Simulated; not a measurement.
Species: La3+. Configuration: [Kr] 4d9 5s2 5p6 5d1 (not the ground configuration). Method: Dirac Kohn-Sham, revPBE, spin-unpolarised, spherical densities, finite nucleus; open shells fill j = l - 1/2 first; Fermi nuclear charge, rms radius 4.855 fm; computed with a radial shooting solver on a logarithmic mesh with Libxc functionals.

Unscreened Slater integrals over Kohn-Sham orbitals (cm^-1). Large and small components are both included. Empty in this configuration: 4f5/2.

\begin{tabular}{lr}
integral & value \\ \hline
F0(5d3/2,5d3/2) & 87986 \\
F2(5d3/2,5d3/2) & 46775 \\
F0(5d3/2,5p3/2) & 98365 \\
F2(5d3/2,5p3/2) & 49837 \\
G1(5d3/2,5p3/2) & 59814 \\
G3(5d3/2,5p3/2) & 37402 \\
F0(5d3/2,5p1/2) & 99572 \\
G1(5d3/2,5p1/2) & 57457 \\
F0(5d3/2,5s1/2) & 102310 \\
G2(5d3/2,5s1/2) & 39229 \\
F0(5d3/2,4f5/2) & 109590 \\
F2(5d3/2,4f5/2) & 32421 \\
G1(5d3/2,4f5/2) & 15718 \\
G3(5d3/2,4f5/2) & 13101 \\
F0(5p3/2,5p3/2) & 114860 \\
F2(5p3/2,5p3/2) & 62409 \\
F0(5p3/2,5p1/2) & 117030 \\
G2(5p3/2,5p1/2) & 63203 \\
F0(5p3/2,5s1/2) & 122050 \\
G1(5p3/2,5s1/2) & 81709 \\
F0(5p3/2,4f5/2) & 135960 \\
F2(5p3/2,4f5/2) & 50027 \\
G2(5p3/2,4f5/2) & 26349 \\
G4(5p3/2,4f5/2) & 20585 \\
F0(5p1/2,5p1/2) & 119380 \\
F0(5p1/2,5s1/2) & 124830 \\
G1(5p1/2,5s1/2) & 85828 \\
F0(5p1/2,4f5/2) & 140200 \\
G2(5p1/2,4f5/2) & 29247 \\
F0(5s1/2,5s1/2) & 131320 \\
F0(5s1/2,4f5/2) & 150650 \\
G3(5s1/2,4f5/2) & 30784 \\
F0(4f5/2,4f5/2) & 202540 \\
F2(4f5/2,4f5/2) & 96897 \\
F4(4f5/2,4f5/2) & 60912 \\
\end{tabular}

The calculation behind this took 0.14 s (wall time) on one thread (processor not recorded).
